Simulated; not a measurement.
Cd(OMe)2 (C₂H₆CdO₂). The state is a singlet with charge 0. Geometry B3LYP-D4/def2-SVP; atoms count from 1.

Cartesian coordinates in Å:
```
Cd 0.0050 0.0020 0.0004
O -0.5856 1.8694 -0.2605
C -0.9975 2.7032 0.7872
H -1.8834 2.3264 1.3415
H -1.2855 3.6846 0.3632
H -0.2055 2.9040 1.5399
O 0.5959 -1.8654 0.2613
C 0.9962 -2.7037 -0.7873
H 0.2022 -2.8930 -1.5407
H 1.2706 -3.6895 -0.3644
H 1.8874 -2.3379 -1.3406
```

In the def2 sets Cd takes a core potential; there is no spin–orbit coupling.

Question: Estimate the Mulliken populations from the PBE0/def2-TZVP orbitals of the program.

Answer: 
| atom | charge (e) | d electrons |
| --- | --- | --- |
| Cd1 | 0.88 | 9.97 |
| O2 | -0.58 | – |
| C3 | -0.17 | – |
| H4 | 0.10 | – |
| H5 | 0.12 | – |
| H6 | 0.10 | – |
| O7 | -0.58 | – |
| C8 | -0.17 | – |
| H9 | 0.10 | – |
| H10 | 0.12 | – |
| H11 | 0.10 | – |
Mulliken values depend strongly on the basis.

Question: And the Mayer bond orders between heavy atoms (over 0.3)?

Answer: Cd1–O2 0.77 (1.98 Å); Cd1–O7 0.77 (1.98 Å); O2–C3 1.01 (1.40 Å); O7–C8 1.01 (1.40 Å).
